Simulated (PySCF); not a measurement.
[Ag(CO)(CN)], neutral singlet in the gas phase. 

Cartesian coordinates (Å):
```xyz
5

Ag     0.0262     0.0113    -0.0710
O      1.2193     0.2542    -2.9558
C      0.7880     0.1665    -1.9130
C     -0.7412    -0.1460     1.7844
N     -1.1869    -0.2382     2.8618
```
Charge 0, multiplicity 1.

All levels are single points at this geometry (r2SCAN-D4/def2-SVP); Pople sets use spherical d functions. Orbital energies aren't observables, and empty levels follow the basis.

TPSSh-D3(BJ)/def2-TZVP in PySCF gives gap (eV) = 4.16.

Question: Estimate the gap (eV) from each of these levels: PBE-D3(BJ)/def2-TZVP in PySCF; M06-2X/6-31G* (LANL2DZ on Ag) in PySCF; PBE/6-31G* (LANL2DZ on Ag) in PySCF; SVWN5/6-31G* (LANL2DZ on Ag) in PySCF; HF/6-31G* (LANL2DZ on Ag) in PySCF.

Answer: 
```tsv
level	gap (eV)
PBE-D3(BJ)/def2-TZVP in PySCF	3.06
M06-2X/6-31G* (LANL2DZ on Ag) in PySCF	7.38
PBE/6-31G* (LANL2DZ on Ag) in PySCF	2.86
SVWN5/6-31G* (LANL2DZ on Ag) in PySCF	2.81
HF/6-31G* (LANL2DZ on Ag) in PySCF	11.30
```
